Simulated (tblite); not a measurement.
Species: C6H10FGaO.
Numbering: `[CH3:1][O:2]/[C:3]([GaH2:4])=[C:5](\[F:6])[CH:7]1[CH2:8][CH2:9]1` (hydrogens: H10, H11, H12 on C1; H13, H14 on Ga4; H15 on C7; H16, H17 on C8; H18, H19 on C9)

Computed with GFN2-xTB (tblite), gas phase: L-BFGS steps from a force-field or distance-geometry start until the largest atomic force falls under 0.01 eV/Å.

The end geometry, which sets the zero of energy:
```
atom  x, y, z in Å
C1     -2.9899   -0.6842    0.1272
O2     -2.0927    0.4071    0.2158
C3     -0.7334    0.1966    0.0845
Ga4    -0.3876    2.1449    0.3304
C5     -0.0556   -0.9253   -0.1230
F6     -0.6482   -2.1614   -0.2494
C7      1.4158   -0.9994   -0.2446
C8      2.2904   -0.0850    0.5684
C9      2.1786    0.1169   -0.9039
H10    -3.9873   -0.2687    0.2631
H11    -2.7875   -1.4210    0.9087
H12    -2.9213   -1.1667   -0.8512
H13    -1.6809    2.9855    0.5427
H14     1.0085    2.8944    0.3295
H15     1.7620   -2.0126   -0.4095
H16     1.7849    0.6291    1.2153
H17     3.2135   -0.4756    0.9692
H18     1.5969    0.9676   -1.2533
H19     3.0240   -0.1330   -1.5274
```

Problem. These geometries come from the run, each turned onto the end geometry. Order them by energy, lowest first.
A.
```
atom  x, y, z in Å
C1     -3.0257   -0.8153    0.2146
O2     -2.2416    0.3280    0.0921
C3     -0.8613    0.3640   -0.0803
Ga4    -0.1456    2.3871   -0.2980
C5     -0.0763   -0.6685   -0.1294
F6     -0.7438   -1.8916    0.0092
C7      1.3554   -0.7414   -0.3012
C8      2.4134   -0.6705    0.7287
C9      2.3494    0.3369   -0.4033
H10    -4.0985   -0.4550    0.3615
H11    -2.7558   -1.5076    1.0407
H12    -3.0396   -1.3993   -0.7271
H13    -1.0720    3.1018    0.9159
H14    -0.5709    3.3783   -1.4393
H15     1.5757   -1.5850   -1.0302
H16     2.2430   -0.3545    1.7731
H17     3.2802   -1.3487    0.6275
H18     2.2603    1.3798   -0.1679
H19     3.1437    0.1708   -1.1942
```
B.
```
atom  x, y, z in Å
C1     -2.9873   -0.6690    0.0535
O2     -2.0956    0.4264    0.1510
C3     -0.7302    0.2042    0.0877
Ga4    -0.3999    2.1395    0.4082
C5     -0.0554   -0.9245   -0.0873
F6     -0.6522   -2.1503   -0.2758
C7      1.4181   -1.0076   -0.1735
C8      2.3058   -0.0451    0.5632
C9      2.1736    0.0614   -0.9175
H10    -3.9929   -0.2561    0.1202
H11    -2.8257   -1.3727    0.8738
H12    -2.8740   -1.1887   -0.9024
H13    -1.5962    2.8927    1.0689
H14     0.8849    2.9731   -0.0057
H15     1.7664   -2.0291   -0.2685
H16     1.8277    0.7193    1.1745
H17     3.2324   -0.4242    0.9698
H18     1.5802    0.8831   -1.3101
H19     3.0106   -0.2234   -1.5375
```
C.
```
atom  x, y, z in Å
C1     -2.9910   -0.6632    0.0674
O2     -2.0912    0.4245    0.1945
C3     -0.7266    0.1884    0.0710
Ga4    -0.3805    2.1231    0.3335
C5     -0.0608   -0.9395   -0.1408
F6     -0.6460   -2.1749   -0.3136
C7      1.4172   -1.0049   -0.2024
C8      2.2526   -0.0642    0.6174
C9      2.2004    0.0962   -0.8628
H10    -3.9955   -0.2638    0.2051
H11    -2.7900   -1.4237    0.8257
H12    -2.9039   -1.1086   -0.9257
H13    -1.3009    2.8655    1.3511
H14     0.6358    2.9803   -0.5061
H15     1.7822   -2.0197   -0.3168
H16     1.7228    0.6667    1.2274
H17     3.1589   -0.4408    1.0657
H18     1.6317    0.9355   -1.2586
H19     3.0749   -0.1676   -1.4394
```
D.
```
atom  x, y, z in Å
C1     -2.9895   -0.6683    0.0732
O2     -2.0898    0.4162    0.2053
C3     -0.7267    0.1963    0.1142
Ga4    -0.3964    2.1418    0.3996
C5     -0.0521   -0.9301   -0.0796
F6     -0.6435   -2.1663   -0.2117
C7      1.4190   -1.0077   -0.2030
C8      2.3105   -0.0591    0.5485
C9      2.1678    0.0805   -0.9287
H10    -3.9889   -0.2353    0.0893
H11    -2.8774   -1.3740    0.9008
H12    -2.8275   -1.1951   -0.8705
H13    -1.6789    2.9175    0.8301
H14     0.9519    2.9532    0.2074
H15     1.7700   -2.0256   -0.3315
H16     1.8344    0.6918    1.1770
H17     3.2430   -0.4371    0.9361
H18     1.5747    0.9162   -1.2953
H19     2.9896   -0.2060   -1.5687
```
E.
```
atom  x, y, z in Å
C1     -2.8878   -0.6135    0.2314
O2     -2.0201    0.5084    0.1598
C3     -0.6322    0.2999    0.0086
Ga4    -0.6991    2.2763   -0.0056
C5     -0.0093   -0.8313   -0.2842
F6     -0.6569   -2.0292   -0.4755
C7      1.4559   -0.9945   -0.3640
C8      2.3189   -0.4696    0.7531
C9      2.3609    0.1809   -0.5900
H10    -3.8842   -0.2292    0.4451
H11    -2.5757   -1.2776    1.0410
H12    -2.8909   -1.1576   -0.7150
H13    -1.3983    3.0037    1.1766
H14    -0.3289    3.1002   -1.3003
H15     1.7342   -1.9436   -0.8041
H16     1.8151    0.0610    1.5496
H17     3.1570   -1.0713    1.0704
H18     1.8932    1.1568   -0.7017
H19     3.2386    0.0395   -1.2026
```

Solution. D (0.011 eV), B (0.019 eV), C (0.054 eV), E (0.132 eV), A (1.757 eV).

In the order of the answer:

```
step  E above end (eV)  largest force (eV/Å)  rms force component (eV/Å)  rms distance from end (Å)  rms bond change (Å)  bond most changed (Å)
 135             0.011                  0.07                       0.026                      0.105                0.001           C7–C9 +0.003
 127             0.019                  0.05                       0.020                      0.169                0.002          C3–Ga4 -0.005
 106             0.054                  0.10                       0.034                      0.302                0.004         Ga4–H14 -0.012
  70             0.132                  0.08                       0.026                      0.625                0.008           O2–C3 +0.030
   0             1.757                  2.85                       0.899                      0.833                0.056          C3–Ga4 +0.163
```

What follows is the cost of the whole relaxation. Hardware: one thread of an Intel Xeon at 2.50 GHz, shared host with 64 logical CPUs at a one-minute load of 61. Cost: 4.4 s of wall time.
